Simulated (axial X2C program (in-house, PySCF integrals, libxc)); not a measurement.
## How the levels of DsF⁻ (d8 s2 p(π)0 orbitals) move with the bond length

Calculated with an axial X2C code built on PySCF integrals: two-component X2C with atomic mean-field Coulomb and Gaunt terms, basis Ds dyall-v3z, F dyall-av3z (cores contracted in-house). Orbitals come from Hartree–Fock averaged over the configuration Ds d8 s2 p(π)0; CI then distributes these electrons over the d, s, p(π) shells of Ds.

At R = 2.286 Å:

```csv
Ω,energy (cm⁻¹),g∥,configuration
2,0,5.07,97% d8 s2
0,173,0.00,97% d8 s2
1,284,2.29,97% d8 s2
3,1104,7.63,97% d8 s2
2,3982,4.49,96% d8 s2
4,4796,9.99,95% d8 s2
0,8466,0.00,94% d8 s2
1,10104,2.19,93% d8 s2
0,13638,0.00,96% d8 s2
1,15329,2.37,95% d8 s2
4,16159,11.04,95% d7 s2 p(π)1
2,16496,4.20,92% d8 s2
3,17385,7.45,61% d7 s2 p(π)1 + 37% d8 s2
0,17999,0.00,98% d7 s2 p(π)1
```

g∥ is the magnitude of 2⟨Lz + ge Sz⟩ for the +Ω component. The lowest 14 levels at most are listed.

At R = 2.572 Å:

```csv
Ω,energy (cm⁻¹),g∥,configuration
2,0,5.01,98% d8 s2
0,29,0.00,98% d8 s2
1,40,2.38,98% d8 s2
3,775,7.55,98% d8 s2
4,3179,9.92,97% d8 s2
2,4418,4.50,97% d8 s2
0,8227,0.00,96% d8 s2
1,8843,2.21,96% d8 s2
0,14278,0.00,98% d8 s2
1,15040,2.15,98% d8 s2
4,15673,11.03,98% d7 s2 p(π)1
2,15892,4.18,96% d8 s2
3,16721,7.32,50% d7 s2 p(π)1 + 48% d8 s2
0,17388,0.00,99% d7 s2 p(π)1
```

The lowest level lies 1920 cm⁻¹ above the lowest at the first distance.

**Question.** How does the gap from the lowest to the fifth level change between the two distances?

**Answer.** From 3982 to 3179 cm⁻¹, a factor of 0.80.

Dynamic correlation is missing, so gaps between terms are too wide and other configurations may lie lower; the lowest level listed is that of this model, not necessarily the ground state. For d shells the ligand-field splittings (σ, π, δ) and their order can be off by a thousand cm⁻¹ or more. At most 4 roots were kept for each Ω > 0 (twice that for Ω = 0) within 3.2 eV of the lowest, so higher up levels can be missing between those listed; levels with Ω > 0 are doubly degenerate and listed once, Ω = 0 levels singly. Some active spinors are only partly of the character that their shell is named for, so the shell names and counts are nominal. States that fill the shells left empty in the average are placed too high. For an anion, levels above electron detachment are held by the basis set.

Time and hardware: of two timed runs behind this (inputs of 2 atoms), the shorter took 2.3 s of wall time and the longer 4.8 s, on one thread of Arm Neoverse V1. The hosts were shared with other jobs, which can slow a run.
